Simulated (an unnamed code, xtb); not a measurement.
One start relaxed at several levels (xtb for GFN2-xTB, else the unnamed code in def2-TZVP; the unnamed code runs unrestricted): C3H3 (intended: SMILES [CH]1C=C1), force-field geometry of the drawing.

```xyz
6

C     -0.6036     0.1635     0.6780
C      0.0353     0.6473    -0.4715
C      0.5955    -0.4502     0.2919
H     -1.4599    -0.4779     0.3843
H      0.0717     1.3215    -1.3199
H      1.3610    -1.2042     0.4372
```
Charge 0, spin multiplicity 2.

Bonds are judged by distance (1.2 times the sum of covalent radii, 1.32 for bridging hydrogen, 1.5 where pieces are held stiffly; atoms across a flat four-ring of two O, N, S or halogen bridges, and doubly bridged s-block atoms, are not joined).

The multiplicity alone is fixed; the levels may sit in different spatial states.

```csv
level,first stationary point,lowering from it (kcal/mol),final structure,point group,C–C bonds (Å),C–H bonds (Å),lowest mode (cm⁻¹),"rough cost (core-s, shared machine)"
GFN2-xTB,minimum,0.0,same bonds,Cs,1.322 to 1.467,1.063 to 1.078,598,-
r2SCAN,minimum,0.0,same bonds,Cs,1.309 to 1.456,1.078 to 1.090,609,70
```

GFN2-xTB: This xTB method has no spin polarisation; the multiplicity only sets the occupations.
r2SCAN: At the end point <S²> = 0.76.
